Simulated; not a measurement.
AlEt2(OiPr) (C₇H₁₇AlO) was relaxed with PBE-D4 (def2-SVP) in these states: charge +1 doublet, neutral singlet. The geometries follow in no particular order.

A:

```
atom   x (Å)   y (Å)   z (Å)
 Al1  -0.763   0.408   0.658
  C2  -0.170   2.278   1.184
  C3   1.296   2.557   0.945
  H4  -0.493   2.343   2.245
  H5  -0.863   2.883   0.556
  H6   1.509   3.609   1.259
  H7   1.967   1.915   1.549
  H8   1.584   2.481  -0.121
  C9  -2.497  -0.245   1.474
 C10  -2.950  -1.595   0.960
 H11  -3.186   0.598   1.242
 H12  -2.258  -0.222   2.561
 H13  -3.908  -1.861   1.470
 H14  -3.163  -1.596  -0.128
 H15  -2.236  -2.412   1.188
 O16   0.103  -0.534  -0.425
 C17   0.963  -1.202  -1.330
 C18   2.311  -1.476  -0.667
 C19   1.055  -0.423  -2.640
 H20   0.470  -2.184  -1.541
 H21   2.836  -0.522  -0.450
 H22   2.954  -2.076  -1.341
 H23   2.185  -2.041   0.278
 H24   0.051  -0.254  -3.075
 H25   1.545   0.558  -2.471
 H26   1.658  -0.986  -3.379
```

B:

```xyz
26

Al    0.5816   -0.8276    0.3136
C    -1.0098   -1.9523    0.6656
C    -2.3983   -1.3156    0.8189
H    -0.7579   -2.5558    1.5690
H    -1.0252   -2.7064   -0.1582
H    -3.1944   -2.0696    1.0008
H    -2.4350   -0.5994    1.6668
H    -2.6967   -0.7477   -0.0871
C     2.3993   -1.5132    0.6544
C     3.5671   -0.5810    0.2954
H     2.4930   -2.4857    0.1144
H     2.4473   -1.8048    1.7308
H     4.5577   -1.0351    0.5161
H     3.5616   -0.3120   -0.7820
H     3.5132    0.3776    0.8532
O     0.5516    0.7683   -0.3320
C    -0.2710    1.8052   -0.8112
C    -1.1452    2.3757    0.3100
C    -1.1006    1.3412   -2.0124
H     0.4056    2.6222   -1.1625
H    -1.8678    1.6130    0.6682
H    -1.7209    3.2583   -0.0365
H    -0.5152    2.6889    1.1665
H    -0.4406    0.9258   -2.8000
H    -1.8201    0.5512   -1.7088
H    -1.6791    2.1789   -2.4528
```

**Question.** Judge from the bond lengths which geometry belongs to which state (an estimate).

**Answer.** A is the charge +1 doublet (Al1–C9 2.024 Å, Al1–C2 2.032 Å, Al1–O16 1.676 Å); B is the neutral singlet (Al1–C9 1.972 Å, Al1–C2 1.980 Å, Al1–O16 1.722 Å).

Time and hardware: of two timed runs behind this (PBE-D4/def2-SVP relaxation; inputs of 26 atoms), the shorter took 26 s of wall time and the longer 46 s, on one NVIDIA H100 GPU, with 2 threads of AMD EPYC 7R13. Launch command: `dft run in.yaml --threads 2 --pin off --events-out ev --progress --plain --max-ram 22528MiB --backend cuda --devices 0, --max-vram 18GiB`. The hosts and some GPUs were shared, so the times are rough. The program was a development build.
